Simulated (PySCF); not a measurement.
H₅BN, charge +1, singlet, geometry from GFN2-xTB; PySCF with PBE0/cc-pVDZ, IEF-PCM(water).

A correct input:

Input for PySCF:
```python
from pyscf import gto, scf, dft, solvent

mol = gto.Mole()
mol.atom = '''
    B     0.881195    0.105744   -0.007312
    N    -0.614900   -0.077344   -0.009356
    H     1.551204   -0.830747    0.161838
    H     1.301542    1.182047   -0.147370
    H    -0.933094    0.072925    0.959358
    H    -0.913694   -1.022089   -0.279770
    H    -1.107630    0.610548   -0.592007
'''
mol.basis = 'cc-pvdz'
mol.charge = 1
mol.spin = 0
mol.verbose = 4
mol.build()

mf = dft.RKS(mol)
mf.xc = 'pbe0'
mf = mf.PCM()
mf.with_solvent.method = 'IEF-PCM'
mf.with_solvent.eps = 78.3553
mf.kernel()
```

It converges to -82.34937 Eh.

Edit:
```diff
 mf = mf.PCM()
-mf.with_solvent.method = 'IEF-PCM'
+mf.with_solvent.method = 'IEFPCM-SMD'
 mf.with_solvent.eps = 78.3553
```

**Question.** What does the program do after this edit?

**Answer.** The model's name is misspelt. The program stops before any SCF cycle: `RuntimeError: Unknown implicit solvent model: IEFPCM-SMD`.

Edit:
```diff
 mf.with_solvent.method = 'IEF-PCM'
-mf.with_solvent.eps = 78.3553
+mf.with_solvent.eps = 1.78
 mf.kernel()
```

**Question.** What happens when this is run?

**Answer.** The optical dielectric constant of water was typed for the static one. The run ends without an error, but with the wrong result: -82.28264 Eh against -82.34937 Eh for the correct input (41.87 kcal/mol).

Edit:
```diff
 mf.xc = 'pbe0'
-mf = mf.PCM()
-mf.with_solvent.method = 'IEF-PCM'
-mf.with_solvent.eps = 78.3553
+mf.PCM()
 mf.kernel()
```

**Question.** Predict the outcome of the edited job.

**Answer.** mf.PCM() returns a new object, which wasn't kept. The run ends without an error, but with the wrong result: -82.23147 Eh against -82.34937 Eh for the correct input (74.0 kcal/mol).
